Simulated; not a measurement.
Reactions of BrF$_{3}$Zr, SMILES `[F][Zr]([F])([F])[Br]`.

Computed with an electronic-structure code on PBE0-D4/def2-TZVP structures; ΔE is electronic, products minus reactants. CCSD(T)/CBS is the MP2 limit (def2-TZVPP, def2-QZVPP) plus CCSD(T) − MP2 in def2-TZVPP, frozen cores. This one scheme is used for every species. DFT in def2-TZVPP. def2 core potentials past Kr. For Br, Ge, Zr outer-core shells are correlated without core-valence functions, which leaves a few kJ/mol of doubt a bond. Scalar relativity is left out up to krypton. One conformer a species, not always the lowest.

| reaction | revPBE-D4 (kcal/mol) |
| --- | --- |
| `[F][Zr]([F])([F])[Br]` + `CC(C)N` → `CC(C)[NH][Zr]([F])([F])[F]` + HBr | 19.5 |
| `[F][Zr]([F])([F])[Br]` + H–F → `[F][Zr]([F])([F])[F]` + HBr | -5.8 |
| `[F][Zr]([F])([F])[Br]` + NH₃ → `[NH2][Zr]([F])([F])[F]` + HBr | 22.2 |
| `[F][Zr]([F])([F])[Br]` + `[CH3][Ge]([CH3])([OH])[F]` → `[OH][Zr]([F])([F])[Br]` + `[CH3][Ge]([CH3])([F])[F]` | 3.0 |
| `[F][Zr]([F])([F])[Br]` + H₂O → `[OH][Zr]([F])([F])[Br]` + H–F | 11.0 |
| `[F][Zr]([F])([F])[Br]` + HBr → `[F][Zr]([F])([Br])[Br]` + H–F | 5.6 |
| `[F][Zr]([F])([F])[Br]` + H₂S → `[F][Zr]([F])([F])[SH]` + HBr | 15.3 |
| `[F][Zr]([F])([F])[Br]` + HCl → `[F][Zr]([F])([F])[Cl]` + HBr | -0.5 |
| `[F][Zr]([F])([F])[Br]` + CH₃OH → `C[O][Zr]([F])([F])[Br]` + H–F | 7.0 |
| `[F][Zr]([F])([F])[Br]` + `[OH][GeH2][Br]` → `[F][Zr]([F])([Br])[Br]` + `[OH][GeH2][F]` | 10.3 |

Q: Give the CCSD(T)/CBS values in the same order. (Best estimate.)

A: The calculation gave: 19.8, -3.0, 23.3, 1.0, 8.6, 2.5, 17.1, 0.5, 4.2, 7.1 kcal/mol.

Largest T1 diagnostic: 0.018, for `[F][Zr]([F])([F])[SH]`.

Wall-clock times of runs on species here (2 to 16 atoms): revPBE-D4/def2-TZVPP single point (21 runs), 0.15 to 9.6 s each on 2 to 4 threads, plus one NVIDIA H100 GPU for one of the runs; PBE0-D4/def2-TZVP vibrational analysis (20 runs), 0.8 s to 3.4 min each on 2 to 4 threads, plus one NVIDIA H100 GPU for 2 of the runs. They ran on various AMD EPYC, Arm Neoverse and Intel Xeon processors (where recorded). Some hosts and some GPUs were shared, and the program was a development build.
